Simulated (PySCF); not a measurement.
# Finite-field polarisability of Zn⁺ (zinc, charge +1)

[Ar] 3d10 4s1, 2S determinant. Computed with PySCF 2.14 in aug-cc-pVDZ-DK (7s6p4d2f, 59 functions), with scalar relativity by spin-free X2C-1e. Frozen: [Ar]. Energy changes in a uniform field (μhartree):

```csv
axis,F (au),HF,MP2,CCSD,CCSD(T)
x,0.0029,-99.764,-78.536,-83.926,-82.740
x,0.0058,-399.015,-314.227,-335.719,-330.982
```

Q: Derive α along x at CCSD(T) from the two fields.

A: With ΔE = −αF²/2 − γF⁴/24, α = −(16 ΔE(F) − ΔE(2F))/(6F²) = 19.68 bohr³.

Q: And the mean polarisability at each level?

A: HF 23.73, MP2 18.68, CCSD 19.96, CCSD(T) 19.68 bohr³.

A double-zeta set is small for polarisabilities.
